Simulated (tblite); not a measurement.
Record of a relaxation.

Compound: C8H12P2.
Numbering: `[CH3:1][c:2]1[p:3][cH:4][cH:5][c:6]([CH:7]([CH3:8])[CH3:9])[p:10]1` (hydrogens: H11, H12, H13 on C1; H14 on C4; H15 on C5; H16 on C7; H17, H18, H19 on C8; H20, H21, H22 on C9)

Computed with GFN2-xTB (tblite), gas phase: L-BFGS steps from a force-field or distance-geometry start until the largest atomic force falls under 0.01 eV/Å. 7 of its 116 geometries are shown.

Step 0: E = -766.7741 eV, largest atomic force 3.254 eV/Å
```
atom  x, y, z in Å  |  force x, y, z in eV/Å
C1      3.733    0.444    0.677   -0.561   0.649  -0.091
C2      2.513    0.509   -0.207   -1.000   0.846  -1.216
P3      2.624   -0.002   -1.963   -1.708  -1.626   2.085
C4      1.025   -0.897   -2.038    0.138   1.922   0.821
C5     -0.088   -0.651   -1.197    0.725   0.061   0.304
C6     -0.264    0.286   -0.149    1.495   0.714  -1.319
C7     -1.570    0.389    0.612    0.201   0.160   0.205
C8     -2.717    0.819   -0.293   -0.671  -0.169  -0.242
C9     -1.898   -0.926    1.340   -0.183  -0.057   0.224
P10     1.059    1.529    0.281   -0.073  -3.253   0.034
H11     4.353    1.324    0.515    0.208  -0.006   0.126
H12     3.436    0.408    1.736   -0.004   0.173  -0.368
H13     4.311   -0.449    0.479    0.085  -0.086  -0.257
H14     0.941   -1.660   -2.811   -0.013   0.471   0.082
H15    -0.952   -1.284   -1.413    0.251  -0.031   0.273
H16    -1.478    1.157    1.404    0.211  -0.120  -0.311
H17    -2.934    0.070   -1.065    0.132   0.130   0.233
H18    -2.494    1.753   -0.802    0.097   0.032   0.057
H19    -3.640    0.963    0.290    0.361  -0.062  -0.150
H20    -1.077   -1.223    2.005   -0.190   0.117  -0.237
H21    -2.804   -0.797    1.959    0.419  -0.006  -0.303
H22    -2.090   -1.742    0.640    0.080   0.142   0.049
```

Step 19: E = -768.2944 eV, largest atomic force 0.220 eV/Å
```
atom  x, y, z in Å  |  force x, y, z in eV/Å
C1      3.798    0.578    0.644    0.050   0.009  -0.006
C2      2.497    0.294   -0.074    0.053   0.050   0.058
P3      2.592   -0.489   -1.626   -0.017  -0.086   0.015
C4      0.937   -0.865   -1.987    0.033  -0.046  -0.078
C5     -0.200   -0.632   -1.241    0.065   0.072   0.038
C6     -0.264    0.178   -0.125    0.004   0.140  -0.021
C7     -1.582    0.402    0.575   -0.004  -0.029   0.049
C8     -2.723    0.823   -0.351    0.086  -0.056   0.124
C9     -1.894   -0.901    1.317   -0.065   0.059   0.034
P10     1.080    0.879    0.741   -0.026  -0.019   0.085
H11     4.243    1.522    0.316   -0.043  -0.131  -0.037
H12     3.644    0.645    1.723   -0.084   0.053  -0.072
H13     4.513   -0.225    0.466    0.048   0.063  -0.108
H14     0.799   -1.412   -2.911    0.082  -0.099  -0.070
H15    -1.122   -1.107   -1.573    0.143   0.157  -0.056
H16    -1.426    1.205    1.311   -0.085  -0.083   0.027
H17    -2.916    0.058   -1.104   -0.038   0.159   0.078
H18    -2.482    1.766   -0.848   -0.048  -0.181   0.041
H19    -3.621    0.961    0.252    0.008   0.016  -0.157
H20    -1.048   -1.164    1.956   -0.091  -0.055  -0.081
H21    -2.774   -0.798    1.946   -0.078   0.002  -0.030
H22    -2.061   -1.699    0.593    0.009   0.006   0.168
```

Step 38: E = -768.3656 eV, largest atomic force 0.045 eV/Å
```
atom  x, y, z in Å  |  force x, y, z in eV/Å
C1      3.829    0.614    0.603   -0.008   0.004  -0.004
C2      2.510    0.231   -0.024    0.005  -0.004  -0.013
P3      2.621   -0.638   -1.531    0.030   0.018   0.021
C4      0.966   -0.893   -1.964    0.010   0.012  -0.005
C5     -0.178   -0.534   -1.280   -0.019  -0.016   0.001
C6     -0.253    0.151   -0.084   -0.004   0.027   0.002
C7     -1.590    0.370    0.596   -0.015  -0.028   0.020
C8     -2.710    0.804   -0.347    0.012   0.002   0.016
C9     -1.957   -0.916    1.341   -0.011  -0.018   0.002
P10     1.099    0.735    0.857    0.028   0.001  -0.004
H11     4.186    1.558    0.187    0.000  -0.005  -0.004
H12     3.724    0.743    1.680    0.023  -0.007  -0.014
H13     4.586   -0.144    0.402    0.001   0.023   0.022
H14     0.833   -1.430   -2.896   -0.003  -0.018  -0.038
H15    -1.113   -0.831   -1.739   -0.012  -0.014   0.014
H16    -1.454    1.163    1.346   -0.006  -0.023  -0.013
H17    -2.930    0.042   -1.091   -0.005   0.004   0.045
H18    -2.437    1.722   -0.864   -0.005  -0.009   0.001
H19    -3.617    0.983    0.228    0.012   0.025  -0.028
H20    -1.143   -1.202    2.007   -0.036   0.002   0.015
H21    -2.860   -0.777    1.933    0.008   0.012  -0.017
H22    -2.123   -1.732    0.640   -0.005   0.014  -0.021
```

Step 58: E = -768.3747 eV, largest atomic force 0.037 eV/Å
```
atom  x, y, z in Å  |  force x, y, z in eV/Å
C1      3.846    0.642    0.581   -0.007   0.012  -0.008
C2      2.526    0.239   -0.031    0.001  -0.011   0.009
P3      2.631   -0.610   -1.547   -0.004   0.011  -0.013
C4      0.973   -0.887   -1.961   -0.007  -0.011  -0.005
C5     -0.167   -0.562   -1.254   -0.014  -0.014  -0.013
C6     -0.241    0.118   -0.053   -0.008   0.004  -0.020
C7     -1.582    0.345    0.616    0.004   0.000   0.013
C8     -2.681    0.819   -0.334    0.009   0.006   0.000
C9     -2.017   -0.940    1.325    0.003  -0.017   0.015
P10     1.117    0.720    0.870   -0.011  -0.014   0.004
H11     4.190    1.582    0.144   -0.003   0.009   0.024
H12     3.747    0.785    1.657    0.027   0.015  -0.017
H13     4.615   -0.106    0.389   -0.036  -0.003   0.007
H14     0.836   -1.409   -2.902   -0.001  -0.013   0.010
H15    -1.105   -0.875   -1.698   -0.004   0.003   0.002
H16    -1.437    1.121    1.379   -0.005   0.002   0.033
H17    -2.983    0.027   -1.014    0.002   0.014  -0.012
H18    -2.351    1.675   -0.917    0.027   0.003  -0.002
H19    -3.554    1.112    0.246   -0.009   0.010  -0.023
H20    -1.263   -1.248    2.046    0.033  -0.016   0.003
H21    -2.955   -0.785    1.854   -0.017   0.022  -0.001
H22    -2.156   -1.743    0.605    0.017  -0.013  -0.007
```

Step 77: E = -768.3784 eV, largest atomic force 0.019 eV/Å
```
atom  x, y, z in Å  |  force x, y, z in eV/Å
C1      3.841    0.666    0.566    0.001   0.001   0.003
C2      2.521    0.250   -0.036    0.004   0.003   0.012
P3      2.621   -0.581   -1.564   -0.008  -0.004   0.005
C4      0.964   -0.897   -1.953    0.001  -0.001   0.000
C5     -0.174   -0.583   -1.238    0.001  -0.013   0.006
C6     -0.242    0.096   -0.035    0.013   0.002  -0.005
C7     -1.583    0.328    0.633    0.017   0.009  -0.001
C8     -2.649    0.842   -0.334    0.002  -0.003   0.005
C9     -2.039   -0.962    1.319    0.006  -0.001  -0.014
P10     1.116    0.695    0.887   -0.001  -0.002  -0.004
H11     4.183    1.603    0.123   -0.007  -0.005  -0.009
H12     3.749    0.820    1.641   -0.006   0.006   0.003
H13     4.609   -0.085    0.382   -0.001   0.003  -0.010
H14     0.825   -1.428   -2.889   -0.001   0.003   0.007
H15    -1.113   -0.903   -1.673    0.000  -0.004   0.001
H16    -1.435    1.087    1.411    0.000   0.011   0.010
H17    -2.981    0.055   -1.007   -0.009   0.008  -0.013
H18    -2.262    1.667   -0.928    0.002   0.001   0.010
H19    -3.514    1.195    0.223   -0.008  -0.007   0.003
H20    -1.298   -1.276    2.053   -0.007  -0.009   0.006
H21    -2.989   -0.809    1.827    0.007   0.011  -0.002
H22    -2.159   -1.760    0.591   -0.007  -0.010  -0.012
```

Step 96: E = -768.3861 eV, largest atomic force 0.112 eV/Å
```
atom  x, y, z in Å  |  force x, y, z in eV/Å
C1      3.835    0.785    0.487   -0.031   0.001  -0.041
C2      2.520    0.270   -0.048    0.001   0.035   0.001
P3      2.617   -0.649   -1.526   -0.002   0.015   0.004
C4      0.962   -1.022   -1.875    0.033  -0.007   0.040
C5     -0.164   -0.707   -1.143   -0.004   0.006  -0.017
C6     -0.229    0.028    0.028    0.055  -0.056  -0.002
C7     -1.569    0.271    0.687    0.017   0.012  -0.042
C8     -2.530    0.969   -0.277    0.001  -0.014  -0.017
C9     -2.161   -1.038    1.217    0.029   0.053  -0.021
P10     1.122    0.730    0.879    0.018  -0.028   0.009
H11     4.115    1.695   -0.048    0.041  -0.040   0.042
H12     3.761    1.028    1.549    0.011  -0.029  -0.068
H13     4.626    0.050    0.338    0.008   0.051   0.024
H14     0.819   -1.596   -2.786    0.002   0.015   0.054
H15    -1.104   -1.072   -1.539   -0.034  -0.019  -0.020
H16    -1.398    0.935    1.547   -0.036  -0.005  -0.033
H17    -2.803    0.304   -1.095   -0.012   0.052   0.019
H18    -2.071    1.864   -0.699   -0.030  -0.084   0.068
H19    -3.437    1.255    0.247   -0.049   0.028   0.000
H20    -1.484   -1.483    1.945   -0.035  -0.014  -0.048
H21    -3.115   -0.846    1.702   -0.008  -0.006   0.013
H22    -2.323   -1.751    0.409    0.027   0.033   0.037
```

Step 115: E = -768.3922 eV, largest atomic force 0.010 eV/Å
```
atom  x, y, z in Å  |  force x, y, z in eV/Å
C1      3.837    0.833    0.450    0.002   0.003   0.000
C2      2.524    0.290   -0.060    0.003  -0.004   0.001
P3      2.624   -0.667   -1.512    0.000  -0.001  -0.003
C4      0.974   -1.088   -1.827   -0.002  -0.001   0.001
C5     -0.158   -0.758   -1.110    0.002   0.004   0.003
C6     -0.224    0.000    0.044   -0.001  -0.005   0.005
C7     -1.568    0.253    0.696    0.001   0.002   0.001
C8     -2.502    1.017   -0.244    0.002   0.002   0.002
C9     -2.207   -1.055    1.165    0.000   0.000   0.001
P10     1.127    0.725    0.881   -0.003   0.003  -0.003
H11     4.116    1.730   -0.107   -0.004   0.002  -0.006
H12     3.768    1.102    1.503   -0.006  -0.004   0.003
H13     4.638    0.105    0.321   -0.004  -0.001   0.002
H14     0.835   -1.698   -2.713    0.008  -0.001   0.000
H15    -1.095   -1.141   -1.498   -0.003  -0.001  -0.005
H16    -1.396    0.880    1.581    0.001   0.000   0.001
H17    -2.733    0.430   -1.130    0.001   0.001   0.005
H18    -2.038    1.949   -0.559    0.001   0.001  -0.008
H19    -3.435    1.250    0.264   -0.001   0.001  -0.001
H20    -1.547   -1.565    1.864    0.004  -0.009  -0.002
H21    -3.151   -0.852    1.665    0.001   0.001   0.007
H22    -2.399   -1.721    0.328    0.000   0.006  -0.004
```

Question: Summarise the path.

Answer: The energy falls by 1.6181 eV from step 0 to step 115; nine tenths of that is first reached at step 16. It falls at every step. The largest force goes from 3.254 to 0.010 eV/Å. Among the bonds C6–P10 changes most, from 1.865 to 1.746 Å; the atoms move by 0.507 Å rms after alignment.

The cost below is that of the whole relaxation. The run took 1.8 s wall on Arm Neoverse N1, one thread, shared host with 64 logical CPUs at a one-minute load of 27.
